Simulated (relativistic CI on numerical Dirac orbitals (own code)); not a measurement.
Radial Dirac CI calculation of U.

Command:

```sh
python run_levels.py task.json out
```

Input:

```
atom U  Z=92  charge=0  electrons=92
nucleus A=238  rms_radius_fm=5.8571
hamiltonian dirac-coulomb  breit=off  qed=on  c_scale=1
orbitals kli  potential=per-configuration
slater_scale 1
correlation none
mixing on
grid step=0.04 r_max=393.8
scf mixing=0.4 start=green max_iterations=20 tolerance=2e-08 node_fill=0.05
configurations
  [Rn] 5f3 6d 7s2
  [Rn] 5f3 7s2 7p
  [Rn] 5f2 7s2 8s2
end
```

Output:

```
SCF 1: [Rn] 5f3 6d 7s2
 iter      energy (Ha)   residual   last orbital (Ha)
    1    -28037.027317   1.84e+00     -0.19527
      5f5/2 not found; potential halved back
    3    -28045.345217   1.33e+00     -0.19586
    4    -28050.673393   6.27e-01     -0.20847
    5    -28051.826677   3.54e-01     -0.27185
    6    -28052.099615   1.28e-01     -0.27271
    7    -28052.138595   2.37e-02     -0.26096
    8    -28052.139619   2.92e-03     -0.25397
    9    -28052.139499   9.71e-04     -0.25359
   10    -28052.139470   1.23e-04     -0.25311
   11    -28052.139461   3.25e-05     -0.25304
   12    -28052.139460   4.52e-05     -0.25304
   13    -28052.139456   7.05e-07     -0.25302
   14    -28052.139456   4.45e-07     -0.25302
   15    -28052.139456   2.16e-08     -0.25302
   16    -28052.139456   1.03e-08     -0.25302
SCF 2: [Rn] 5f3 7s2 7p
 iter      energy (Ha)   residual   last orbital (Ha)
    1    -28037.084069   1.84e+00     -0.09862
    2    -28048.669966   8.00e-01     -0.10452
    3    -28051.277445   5.38e-01     -0.16459
    4    -28052.005533   2.00e-01     -0.15880
    5    -28052.108440   3.01e-02     -0.13353
    6    -28052.107692   6.05e-03     -0.12824
    7    -28052.108144   1.86e-03     -0.12472
    8    -28052.107686   3.94e-04     -0.12476
    9    -28052.107722   4.29e-05     -0.12461
   10    -28052.107719   2.83e-05     -0.12459
   11    -28052.107723   2.74e-06     -0.12460
   12    -28052.107723   3.90e-07     -0.12460
      ... 1 steps not shown
SCF 3: [Rn] 5f2 7s2 8s2
 iter      energy (Ha)   residual   last orbital (Ha)
    1    -28037.495760   1.80e+00     -0.06964
    2    -28049.508045   8.22e-01     -0.08230
    3    -28051.497682   3.16e-01     -0.09322
    4    -28051.745028   8.13e-02     -0.09509
    5    -28051.759601   3.81e-03     -0.09349
    6    -28051.759970   1.60e-03     -0.09338
    7    -28051.760187   7.86e-05     -0.09350
    8    -28051.760208   8.33e-06     -0.09349
    9    -28051.760206   4.69e-06     -0.09349
   10    -28051.760207   2.85e-07     -0.09349
   11    -28051.760207   2.45e-07     -0.09349
   12    -28051.760207   1.06e-08     -0.09349
orbital energies (Ha): 6s -1.8303  6p1/2 -1.1846  6p3/2 -0.8626  7s -0.2530  5f5/2 -0.2199  5f7/2 -0.1906  6d3/2 -0.1915  6d5/2 -0.1745
configuration averages (Ha): Dirac-Coulomb, Breit, QED
  5f3 6d                      -28052.139456    0.000000   26.432714
  5f3 7p                      -28052.107723    0.000000   26.432955
  5f2 8s2                     -28051.760207    0.000000   26.434535
levels: no., configuration, term, J, E (cm-1), weight
   1 5f3 6d                 5L*  6                0.0  0.82
   2 5f3 6d                 5K*  5             1300.3  0.80
   3 5f3 6d                 5L*  7             3704.6  0.90
   4 5f3 6d                 5K*  6             4626.3  0.90
   5 5f3 6d                 5H*  3             7107.1  0.67
   6 5f3 6d                 5L*  8             7551.2  0.96
   7 5f3 6d                 3I*  5             7820.9  0.52
   8 5f3 6d                 5K*  7             7874.3  0.90
   9 5f3 6d                 3K*  6             8546.8  0.34
  10 5f3 6d                 5H*  4             8716.3  0.45
  11 5f3 6d                 5I*  4             9703.5  0.83
  12 5f3 6d                 3P*  0             9812.9  0.57
  13 5f3 6d                 5G*  2            10691.4  0.85
  14 5f3 6d                 5G*  3            10753.2  0.41
lowest total energy -28025.865930 Ha
end: converged
```

Against the reference input this run has: grid step 0.04, iteration limit 20, Breit term off. The reference run ends at -27988.299809 Ha with Breit and QED terms.

With so few configurations and no correlation, terms lie too far apart (by 10 to 50 % or more near neutrality), their order can be wrong, and levels of other configurations are missing. Terms and fine structure of an open d or f shell near neutrality can be off by tens of per cent either way.
